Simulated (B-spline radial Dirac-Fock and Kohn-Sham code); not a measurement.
## Form factor and incoherent scattering function of Pa²⁹⁺

System: the Pa²⁹⁺ ion, configuration 1s2 2s2 2p6 3s2 3p6 3d10 4s2 4p6 4d10 4f14 5s2.

Level of theory: relativistic Hartree-Fock (Dirac-Fock) wave functions, averaged over the configuration; an atomic code on a B-spline grid. f₀ is the Fourier transform of the spherical electron density, S the Waller-Hartree incoherent function, and s = sin θ/λ.

```
s (Å⁻¹)      f₀       S
      0  62.000   0.000
   0.05  61.893   0.094
    0.1  61.574   0.371
   0.15  61.047   0.821
    0.2  60.323   1.425
   0.25  59.413   2.161
    0.3  58.333   3.003
   0.35  57.098   3.926
    0.4  55.728   4.908
   0.45  54.243   5.927
    0.5  52.663   6.966
    0.6  49.298   9.062
    0.7  45.790  11.138
    0.8  42.275  13.172
    0.9  38.862  15.160
      1  35.635  17.091
    1.1  32.647  18.954
    1.2  29.932  20.736
    1.4  25.349  24.034
    1.6  21.834  27.005
    1.8  19.216  29.725
      2  17.284  32.258
    2.5  14.207  37.836
      3  12.089  42.186
    3.5  10.193  45.401
      4   8.516  47.830
      5   6.205  51.356
      6   5.058  53.813
```

f₀ starts at the number of electrons, 62, and has fallen to half at s ≈ 1.16 Å⁻¹. The sum of ⟨r²⟩ over the electrons is 5.821 bohr².

Values without a named source are computed, but for edge energies of neutral atoms, which are taken from tables.
